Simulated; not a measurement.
Results of a calculation; reference values are marked as such.
Species: No18+. Configuration: [Hg] 5f4 (the NIST ground configuration). Code: a radial shooting solver on a logarithmic mesh with Libxc functionals. Model: Dirac Kohn-Sham, PBE, spin-unpolarised, spherical densities, finite nucleus; open shells fill j = l - 1/2 first; Fermi nuclear charge, rms radius 5.9 fm (estimated from 0.836 A^(1/3) + 0.57 fm).

Radial electron density D(r) = 4 pi r^2 rho(r):

| r (bohr) | D(r) (e/bohr) |
|---|---|
| 0.001967 | 84.26 |
| 0.002603 | 107.8 |
| 0.003444 | 132.2 |
| 0.004557 | 153.7 |
| 0.005981 | 166.9 |
| 0.007914 | 168.6 |
| 0.01047 | 158.9 |
| 0.01374 | 147.5 |
| 0.01819 | 149.2 |
| 0.02406 | 172.3 |
| 0.03158 | 198.3 |
| 0.04179 | 197.2 |
| 0.05529 | 171.3 |
| 0.07316 | 172.5 |
| 0.09603 | 199.8 |
| 0.1271 | 178.2 |
| 0.1681 | 132.8 |
| 0.2207 | 146.1 |
| 0.292 | 135.6 |
| 0.3863 | 74.69 |
| 0.5071 | 53.51 |
| 0.6709 | 44.88 |
| 0.8877 | 22.39 |
| 1.175 | 6.348 |
| 1.542 | 0.8993 |
| 2.04 | 0.03619 |
| 2.699 | 0.0002572 |

D(r) has 4 maxima, at r = 0.00713, 0.0359, 0.102, 0.247 bohr, and minima at 0.0155, 0.0633, 0.178 bohr, inside which lie 2.13, 10.76, 30.22 electrons.

The run behind this took 0.19 s of wall time on one thread (processor not recorded).
